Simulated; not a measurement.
`O[SiH](Cl)CCl` + `[SH][GeH2][Cl]` → `O[SiH](Cl)[S][GeH2][Cl]` + `CCl`  (ligand exchange at the Si–C bond)

Calculated with an electronic-structure code (gas phase, PBE0-D4/def2-TZVP geometries, no zero-point term in ΔE). CCSD(T)/CBS adds triple-zeta CCSD(T) − MP2 to the extrapolated MP2 energy (def2 sets, frozen cores). This one scheme is used for every species. Functionals use def2-TZVPP. B3LYP here is the variant with VWN-RPA as its local correlation; programs differ in this. For Ge outer-core shells are correlated without core-valence functions, which leaves a few kJ/mol of doubt a bond. Scalar relativity is left out up to krypton. One conformer a species, not always the lowest.

(1) Is it downhill or uphill in electronic energy at CCSD(T)/CBS, and by how much? (An estimate is asked.)

(2) What do these levels give: r2SCAN-D4, PBE0-D4, B3LYP-D4, r2SCAN, SCS-MP2/def2-TZVPP, SCS-MP2/def2-QZVPP? (Best estimate.)

Largest T1 diagnostic among the species: 0.011.

Results:

(1) The calculation gave: Downhill: ΔE = -72.8 kJ/mol.

(2) Computed: r2SCAN-D4 -72.8, PBE0-D4 -74.6, B3LYP-D4 -73.1, r2SCAN -71.4, SCS-MP2/def2-TZVPP -72.1, SCS-MP2/def2-QZVPP -74.0 kJ/mol.

The D4 term adds −8.9 kJ/mol with B3LYP and −5.0 kJ/mol with PBE0; it sums over pairs of atoms, weighted by their polarisabilities, and B3LYP, whose exchange is more repulsive, gets the larger term.

Wall times of runs on species here (5 to 10 atoms): PBE0-D4/def2-TZVPP single point (4 runs), 1.3 to 6 s each on 2 to 4 threads, plus one NVIDIA H100 GPU for one of the runs; PBE0-D4/def2-TZVP vibrational analysis (2 runs), 16 to 61 s each on 2 threads. They ran on AMD EPYC 7R13 or Arm Neoverse N1 (where recorded). Some hosts and some GPUs were shared, and the program was a development build.
